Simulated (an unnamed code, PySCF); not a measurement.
C2H6ClFSn (SMILES [CH3][Sn]([CH3])([F])[Cl]), singlet, geometry from GFN2-xTB (such geometries of metal compounds can be far from the true shape) (all electrons, no relativity). Base run: PySCF with CASSCF(2,4)/STO-3G.

Input for PySCF:
```python
from pyscf import gto, scf, mcscf
import numpy

mol = gto.M(
    atom='''
C     2.016863   -1.133863    0.057765
Sn    0.028103   -0.190009   -0.132399
C    -1.879323   -1.171937   -0.658196
F     0.304461    1.020010   -1.702817
Cl   -0.318720    1.289330    1.618773
H     2.489532   -0.747243    0.953182
H     1.900252   -2.209111    0.122067
H     2.588413   -0.862841   -0.821966
H    -2.502845   -0.421528   -1.130961
H    -2.343335   -1.535673    0.250649
H    -1.684322   -1.987068   -1.344234
''',
    basis='sto-3g',
    charge=0,
    spin=0,
    verbose=4,
)

mf = scf.RHF(mol)
mf.kernel()
mc = mcscf.CASSCF(mf, 4, 2)
mc.fix_spin_(ss=0.0)
mc.kernel()
occ = numpy.linalg.eigvalsh(mc.fcisolver.make_rdm1(mc.ci, mc.ncas, mc.nelecas))[::-1]
ss = mc.fcisolver.spin_square(mc.ci, mc.ncas, mc.nelecas)[0]
print('natural occupations', occ.round(4), ' <S^2>', round(ss, 4))
```

Programs used: unnamed code, PySCF; a row that names a program was run with it.

The base run was repeated with changes; each row names its change, and settings that it needs were set with it.

```csv
change,ΔE vs base (mEh),natural occupations,<S^2> of the state
base,0.000,1.97 0.03 0.00 0.00,0.00
"active space = 8 electrons, 9 orbitals",-46.571,1.99 1.97 1.96 1.94 0.06 0.04 0.02 0.01 0.00,0.00
code = unnamed,___,-,-
orbitals = fixed (CASCI),13.181,1.99 0.01 0.00 0.00,0.00
"active space = 8 electrons, 8 orbitals",-46.195,1.99 1.97 1.96 1.94 0.06 0.04 0.02 0.01,0.00
conv_tol = 1e-5,0.000,1.97 0.03 0.00 0.00,0.00
fix_spin_ = off,0.000,1.97 0.03 0.00 0.00,0.00
"active space = 6 electrons, 5 orbitals",-25.728,2.00 1.97 1.95 0.05 0.03,0.00
orbitals = fixed (CASCI); correction = SC-NEVPT2,___,1.99 0.01 0.00 0.00,0.00
state_average = 2 states,___,-,-
solver = newton,0.000,1.97 0.03 0.00 0.00,0.00
```

Task: Some entries are withheld; supply them.

Result: 
- code = unnamed, ΔE vs base (mEh): -8.698
- orbitals = fixed (CASCI); correction = SC-NEVPT2, ΔE vs base (mEh): -141.0
- state_average = 2 states, ΔE vs base (mEh): 21.776

Active orbitals are taken around the Fermi level unless the row says otherwise; CASSCF can end in different local minima, and two programs can end on different orbitals. State-averaged rows give the lowest state.
